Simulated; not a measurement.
Reactions of `O[SiH]([AlH2])S`.

Gas-phase electronic energies from the program, PBE0-D4/def2-TZVP geometries. CBS: MP2 limit from def2 TZ/QZ plus the TZ coupled-cluster correction, frozen cores. This one scheme is used for every species. DFT in def2-TZVPP. One conformer a species, not always the lowest. Close contacts that the SMILES don't draw, and that count in the energies: S···Al 2.49 Å in `O[SiH]([AlH2])S`; S···Al 2.53 Å in `F[SiH]([AlH2])S`.

```
                                                            reaction  PBE-D4 (kJ/mol)  RPA@PBE/def2-TZVPP (kJ/mol)  CCSD(T)/CBS(def2) (kJ/mol)
 `O[SiH]([AlH2])S` + `F[SiH](F)S` → `O[SiH](F)S` + `F[SiH]([AlH2])S`                1                            3                           1
         `O[SiH]([AlH2])S` + `C=CC` → `C/C=[CH]/[AlH2]` + `O[SiH2]S`               13                          -12                         -11
                   `O[SiH]([AlH2])S` + NH₃ → `N[SiH](O)S` + `[AlH3]`              -28                          -57                         -60
`O[SiH]([AlH2])S` + `C1N[SiH2]1` → `[AlH2][N]1C[SiH2]1` + `O[SiH2]S`              -84                         -115                        -117
                   `O[SiH]([AlH2])S` + H₂S → `O[SiH](S)S` + `[AlH3]`              -37                          -52                         -60
 `O[SiH]([AlH2])S` + `[NH2][AlH2]` → `[AlH2][NH][AlH2]` + `O[SiH2]S`              -67                          -99                         -99
```

Largest T1 diagnostic: 0.013, for `[AlH2][N]1C[SiH2]1`.

Wall-clock times of runs on species here (3 to 11 atoms): PBE-D4/def2-TZVPP single point (16 runs), 0.2 to 3.9 s each; PBE0-D4/def2-TZVPP single point (16 runs), 0.25 to 4.7 s each; CCSD(T)/def2-TZVPP single point (16 runs), 0.3 s to 5.4 min each; PBE0-D4/def2-TZVP vibrational analysis (16 runs), 2.9 s to 2.5 min each. They ran on 2 threads of various AMD EPYC, Arm Neoverse and Intel Xeon processors (where recorded). Some hosts were shared, so the times are rough. The program was a development build.
